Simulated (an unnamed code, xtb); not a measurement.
System: C₂H₈Sn (charge 0, singlet). SMILES: [SnH2]([CH3])[CH3]

Atoms: C1, Sn2, C3, H4, H5, H6, H7, H8, H9, H10, H11. Bonds: C1-Sn2, C1-H4, C1-H5, C1-H6, Sn2-C3, Sn2-H7, Sn2-H8, C3-H9, C3-H10, C3-H11.

Optimised bond lengths (Å) and angles (degrees) at several levels: GFN1-xTB with xtb; HF/def2-TZVP with the unnamed code; r2SCAN/def2-TZVP with the unnamed code; B3LYP-D3(BJ)/def2-TZVP with the unnamed code; wB97X-V/def2-TZVP with the unnamed code.

```csv
coordinate,GFN1-xTB,HF/def2-TZVP,r2SCAN/def2-TZVP,B3LYP-D3(BJ)/def2-TZVP,wB97X-V/def2-TZVP
C1-Sn2,2.159,2.154,2.148,2.161,…
C1-H4,1.084,1.083,1.091,1.089,…
Sn2-C3,2.159,2.154,2.148,2.161,…
Sn2-H7,1.683,1.716,1.715,1.719,…
Sn2-C1-H4,110.7,110.3,110.0,109.8,…
Sn2-C1-H6,109.9,110.5,110.4,110.3,…
```

Task: Complete the blanks.

Result: 
- C1-Sn2, wB97X-V/def2-TZVP: 2.138
- C1-H4, wB97X-V/def2-TZVP: 1.092
- Sn2-C3, wB97X-V/def2-TZVP: 2.138
- Sn2-H7, wB97X-V/def2-TZVP: 1.710
- Sn2-C1-H4, wB97X-V/def2-TZVP: 110.2
- Sn2-C1-H6, wB97X-V/def2-TZVP: 110.7
